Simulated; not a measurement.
Fractional charge and spin in the 6s shell of einsteinium: the spin-up occupation runs from 0 to 1 and the spin-down occupation from 0 to 1; the fullest corner is Es3+, [Xe] 4f14 5d10 5f(up 5, down 5) 6p6 6s(up 1, down 1). All-electron calculation, scalar-relativistic Kohn-Sham, SCAN, spin-polarised, spherical densities, finite nucleus; meta-GGA in the generalised Kohn-Sham scheme; Fermi nuclear charge, rms radius of each element as measured or else 0.836 A^(1/3) + 0.57 fm. Program: a radial shooting solver on a logarithmic mesh with Libxc functionals. Energy (eV) minus the two flat planes that join the four corners (they meet along the diagonal where the two added fractions sum to one electron); zero is where a piecewise linear energy would lie.

down \ up       0     0.5       1
0           0.000  -2.090   0.000
0.5        -2.090  -0.214  -2.023
1           0.000  -2.023   0.000

Corners above the fullest one (they belong to Es4+ and the next ion): (up 1, down 0) 94.566 eV, (up 0, down 1) 94.566 eV, (up 0, down 0) 204.74 eV. With half an added electron in each spin the energy lies -0.214 eV from the planes, and with half an added electron in spin up alone -2.090 eV. The planes are only a guide here: the flat-plane condition holds for ground states with one frontier orbital, while this shell lies below other occupied shells, so the corners above the fullest one are inner-hole states and not the ground states of those ions.

Time and hardware: 6 timed runs behind this took 0.3 to 0.34 s of wall time each (median 0.32 s), on one thread (processor not recorded).
